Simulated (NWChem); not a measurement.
System: C2H7FOSi; SMILES F[C@@H](CO)[SiH3]

Parts of the log:

```
             Northwest Computational Chemistry Package (NWChem) 7.3.0
             --------------------------------------------------------

                             Geometry "geometry" -> ""
                             -------------------------

 Output coordinates in angstroms (scale by  1.889725989 to convert to a.u.)

  No.       Tag          Charge          X              Y              Z
 ---- ---------------- ---------- -------------- -------------- --------------
    1 O                    8.0000    -0.11007900     1.97477800    -0.21011200
    2 C                    6.0000    -1.02229400     0.96848900     0.13499600
    3 C                    6.0000    -0.47836500    -0.33206800    -0.42733700
    4 F                    9.0000    -1.26384800    -1.36963200     0.04918700
    5 Si                  14.0000     1.34865800    -0.63319900     0.06840700
    6 H                    1.0000    -0.36747700     2.79487900     0.22055800
    7 H                    1.0000    -1.12319700     0.84346100     1.23140900
    8 H                    1.0000    -2.03645800     1.15845000    -0.26979900
    9 H                    1.0000    -0.55788900    -0.32022600    -1.53005300
   10 H                    1.0000     1.51760400    -0.33457800     1.52250300
   11 H                    1.0000     1.65034200    -2.07637100    -0.17068100
   12 H                    1.0000     2.28418900     0.19726400    -0.74178400

 Effective nuclear repulsion energy (a.u.)     242.5145240650

                                 NWChem DFT Module
                                 -----------------

 Summary of "ao basis" -> "ao basis" (spherical)
 ------------------------------------------------------------------------------
       Tag                 Description            Shells   Functions and Types
 ---------------- ------------------------------  ------  ---------------------
 O                           6-31g*                  6       14   3s2p1d
 C                           6-31g*                  6       14   3s2p1d
 F                           6-31g*                  6       14   3s2p1d
 Si                          6-31g*                  8       18   4s3p1d
 H                           6-31g*                  2        2   2s

 in cosmo_initialize ...
 calling solv_data for solv:cychexan

[...]

                                COSMO-SMD solvation results
                                ---------------------------

             internal energy in gas <Psi(g)|H|Psi(g)> =      -544.869836275562
         internal energy in solvent <Psi(s)|H|Psi(s)> =      -544.869672815124
                               delta internal energy  =         0.000163460438 (    0.10 kcal/mol)
   total free energy in solvent <Psi(s)|H+V/2|Psi(s)> =      -544.873330816085
 polarization energy contribution <Psi(s)|V/2|Psi(s)> =        -0.003658000962 (   -2.30 kcal/mol)
    total free energy in solvent including G(SMD-CDS) =      -544.874272343745
                       G(SMD-CDS) energy contribution =        -0.000941527660 (   -0.59 kcal/mol)
     1 M fixed-concentration free energy of solvation =        -0.004436068184 (   -2.78 kcal/mol)

                       DFT Final Molecular Orbital Analysis
                       ------------------------------------

 Vector   23  Occ=2.000000D+00  E=-3.894843D-01
              MO Center=  4.4D-01, -1.4D-01,  1.6D-01, r^2= 4.0D+00
   Bfn.  Coefficient  Atom+Function         Bfn.  Coefficient  Atom+Function
  ----- ------------  ---------------      ----- ------------  ---------------
    65      0.265857   5 Si pz               84      0.219171  10 H  s
    33     -0.216601   3 C  pz               83      0.200065  10 H  s
    47      0.189259   4 F  pz               51      0.147093   4 F  pz
    32     -0.146120   3 C  py               82      0.145956   9 H  s
    81      0.144998   9 H  s                88     -0.144762  12 H  s

 Vector   24  Occ=2.000000D+00  E=-3.680546D-01
              MO Center= -2.5D-01,  8.7D-01, -9.2D-02, r^2= 3.1D+00
   Bfn.  Coefficient  Atom+Function         Bfn.  Coefficient  Atom+Function
  ----- ------------  ---------------      ----- ------------  ---------------
     5      0.412664   1 O  pz                9      0.329616   1 O  pz
     3      0.223024   1 O  px               31     -0.210257   3 C  px
    45      0.186548   4 F  px                7      0.178868   1 O  px
    63      0.174557   5 Si px               19     -0.171870   2 C  pz
    49      0.146220   4 F  px               78     -0.136648   7 H  s

 Vector   25  Occ=2.000000D+00  E=-3.423470D-01
              MO Center= -2.9D-01,  2.6D-01, -1.2D-01, r^2= 3.5D+00
   Bfn.  Coefficient  Atom+Function         Bfn.  Coefficient  Atom+Function
  ----- ------------  ---------------      ----- ------------  ---------------
    63      0.301383   5 Si px               31     -0.271366   3 C  px
    80     -0.216931   8 H  s                 5     -0.211123   1 O  pz
    45      0.192266   4 F  px                3     -0.181765   1 O  px
     9     -0.171187   1 O  pz               79     -0.166803   8 H  s
    78      0.158340   7 H  s                17      0.156257   2 C  px

 Vector   26  Occ=0.000000D+00  E= 8.146954D-02
              MO Center=  1.4D+00, -7.3D-01,  1.2D-01, r^2= 4.7D+00
   Bfn.  Coefficient  Atom+Function         Bfn.  Coefficient  Atom+Function
  ----- ------------  ---------------      ----- ------------  ---------------
    67      1.244570   5 Si px               34      0.962641   3 C  s
    35      0.438357   3 C  px               88     -0.434562  12 H  s
    69      0.353590   5 Si pz               84     -0.301806  10 H  s
    63      0.253976   5 Si px               66     -0.228448   5 Si s
    31      0.205759   3 C  px               48      0.164880   4 F  s

[...]
```

Level: M05-2X/6-31G* (spherical d), SMD on the gas-phase geometry. Geometry: optimised at PBE0/def2-SVP. No frequency run checked for a minimum. Solvent: cyclohexane.

Q: Write an input that gives this output.

A: One answer among several that fit: the input that was run:
```
start job
memory heap 200 mb stack 900 mb global 1100 mb
geometry units angstroms noautosym nocenter noautoz
  O     -0.110079     1.974778    -0.210112
  C     -1.022294     0.968489     0.134996
  C     -0.478365    -0.332068    -0.427337
  F     -1.263848    -1.369632     0.049187
  Si     1.348658    -0.633199     0.068407
  H     -0.367477     2.794879     0.220558
  H     -1.123197     0.843461     1.231409
  H     -2.036458     1.158450    -0.269799
  H     -0.557889    -0.320226    -1.530053
  H      1.517604    -0.334578     1.522503
  H      1.650342    -2.076371    -0.170681
  H      2.284189     0.197264    -0.741784
end
basis spherical
  * library 6-31g*
end
dft
  xc m05-2x
  iterations 150
end
cosmo
  do_cosmo_smd true
  solvent cychexan
end
task dft energy
```
